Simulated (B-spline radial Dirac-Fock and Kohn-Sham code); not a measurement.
## How the binding energies of At⁷³⁺ add up

System: At⁷³⁺, configuration [Ne] 3s2; nuclear rms radius 5.5391 fm (A = 210).

Input file task.json (cfg lists n, l and occupation; rrms is the nuclear radius in fm):

```json
{"items": [{
  "Z": 85,
  "q": 73,
  "cfg": [[1, 0, 2], [2, 0, 2], [2, 1, 6], [3, 0, 2]],
  "A": 210,
  "rrms": 5.5391,
  "do": ["binding"]
}]}
```

Command: `python xray_run.py task.json out`

Model: multi-electron Dirac-Fock with separately optimised hole states, Breit and Lamb-shift corrections added in first order. Program: an atomic code on a B-spline grid. Correlation and solid-state effects are left out. Energies are counted from the vacuum level.

All terms are in eV, carry their sign (relaxation lowers the binding energy) and add up to the binding energy; ⟨r⟩ is the mean radius of the orbital in the initial state.

```csv
subshell,−ε (Koopmans),relaxation,Gaunt,retardation,self-energy,vacuum polarisation,binding energy,⟨r⟩ (bohr)
K (1s),103311.6,-28.75,-386.02,32.69,-250.40,56.00,102735.1,0.015
L1 (2s),24158.5,-4.07,-44.10,2.92,-40.23,8.52,24081.5,0.063
L2 (2p1/2),23532.3,-6.47,-75.78,6.68,-2.56,0.76,23454.9,0.051
L3 (2p3/2),20850.0,-4.44,-48.07,10.91,-3.93,-0.24,20804.3,0.060
M1 (3s),9853.1,-0.26,-11.90,1.33,-11.14,2.31,9833.4,0.152
```

For the deepest level, K (1s), the Breit terms make up -0.344 % of the binding energy, QED -0.189 % and orbital relaxation -0.028 %.

Going to the tabulated ground configuration of the next ion removes an electron from M1 (3s), computed at 9833.4 eV. NIST lists 9830 ± 90 eV as the ionisation energy of this species (theoretical), -3.41 eV from the computed value, within the stated uncertainty.
